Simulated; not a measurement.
Kinetic energies: the exact non-interacting value of the Kohn-Sham orbitals and orbital-free approximations, as 100 (|E| - |E exact|)/|E exact|, negative where the magnitude is too small. Species: Rf3+ [Rn] 5f14 7s1; Cm+ [Rn] 5f7 7s2; Ge4+ [Ar] 3d10; H 1s1. Calculated with a radial shooting solver on a logarithmic mesh with Libxc functionals: non-relativistic Kohn-Sham, r2SCAN, spin-polarised, spherical densities, point nucleus; meta-GGA in the generalised Kohn-Sham scheme. Every spin shell is full or empty, so the densities are truly spherical. Functionals are evaluated on that one density, not self-consistently.

| functional | Rf3+ | Cm+ | Ge4+ | H |
|---|---|---|---|---|
| exact (hartree) | 34334.5 | 28392.1 | 2071.92 | 0.500173 |
| Thomas-Fermi | -4.22 | -4.33 | -6.16 | -8.64 |
| von Weizsacker | -67.59 | -66.69 | -51.59 | 0.00 |
| TF + vW | +28.19 | +28.97 | +42.25 | +91.36 |
| TF + vW/9 | -0.62 | -0.63 | -0.78 | +2.47 |
| TF + vW/5 | +2.26 | +2.33 | +3.52 | +11.36 |
| revAPBEK | +0.18 | +0.19 | +0.29 | +2.75 |
| Perdew 92 | -0.62 | -0.63 | -0.77 | +2.49 |
| Thakkar | -0.83 | -0.81 | -0.50 | +2.21 |
| Pearson | -0.75 | -0.77 | -1.20 | -2.57 |
| LKT | +14.44 | +14.89 | +22.93 | +62.18 |
| PG1 | +11.23 | +11.59 | +18.18 | +54.80 |
| Ernzerhof | -0.44 | -0.44 | -0.40 | +6.26 |

Cost: 4 timed runs behind this took 0.05 to 0.48 s of wall time each, on one thread (processor not recorded).
